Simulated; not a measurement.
Cartesian coordinates in Å:
```
C 1.824 -1.321 -1.401
N 0.795 -0.612 -0.673
B 0.932 0.051 0.536
Si -0.648 0.980 1.372
C -2.218 0.813 0.342
H 2.757 -1.262 -0.842
H 1.564 -2.376 -1.533
H 1.985 -0.884 -2.392
H -0.104 -0.627 -1.133
H 2.021 0.040 1.044
H -0.912 0.431 2.737
H -0.354 2.433 1.564
H -2.497 -0.237 0.218
H -3.059 1.324 0.815
H -2.084 1.249 -0.652
```

Total charge 0; spin multiplicity 1.

(1) List the B3LYP/def2-TZVPP orbital energies in eV. (Best estimate.)

Results:

(1) The program gave: Occupied: -1797.97, -389.98, -277.71, -276.23, -182.97, -142.55, -97.87, -97.87, -97.84, -24.68, -18.98, -18.68, -14.95, -13.80, -12.71, -12.15, -11.10, -10.98, -10.93, -10.11, -8.77, -8.56, -7.77, -7.33. Lowest empty: -0.52, 0.25, 1.13, 1.65, 1.82, 2.17, 2.38, 2.53.

B3LYP here is the variant with VWN-RPA as its local correlation; programs differ in this.
